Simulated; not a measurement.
C2H4F2OSi can be A, `F[C@@H]1CO[Si@H]1F`, or B, `O=CC(F)(F)[SiH3]`.

Isolated molecules relaxed with PBE0-D4/def2-TZVP; ΔE leaves out vibrations. CBS: MP2 limit from def2 TZ/QZ plus the TZ coupled-cluster correction, frozen cores. Functionals use def2-TZVPP. B3LYP here is the variant with VWN-RPA as its local correlation; programs differ in this. Each species was taken in one conformer, which may not be the lowest.

Which is lower in electronic energy at CCSD(T)/CBS, and by how much? (An estimate is asked.)

Computed: A, by 74.2 kcal/mol.

Give E(B) − E(A) in kcal/mol with B2PLYP, ωB97M-V, B3LYP-D4, PBE-D4, PBE0-D4, CCSD/def2-TZVPP, HF/def2-TZVPP. (An estimate is asked.)

The program gave: B2PLYP 71.3, ωB97M-V 72.3, B3LYP-D4 68.7, PBE-D4 67.0, PBE0-D4 71.6, CCSD/def2-TZVPP 72.8, HF/def2-TZVPP 70.1. None reverses the order clearly.

Largest T1 diagnostic: 0.014.

In def2-TZVPP, CCSD(T) changes the Hartree–Fock value by +1.7 kcal/mol (the triples alone add −1.0 kcal/mol) and MP2 changes it by +6.1 kcal/mol. From PBE to PBE0 (25 % exact exchange), in def2-TZVPP and without D4, E(B) − E(A) moves by +4.6 kcal/mol.

Wall-clock times of runs on species here (10 atoms): PBE-D4/def2-TZVPP single point (2 runs), 1.8 to 2.6 s each; CCSD(T)/def2-TZVPP single point (2 runs), 1.8 to 4.2 min each. They ran on 4 threads of Arm Neoverse V1 or Intel Xeon Platinum 8488C. The hosts were shared, and the program was a development build.
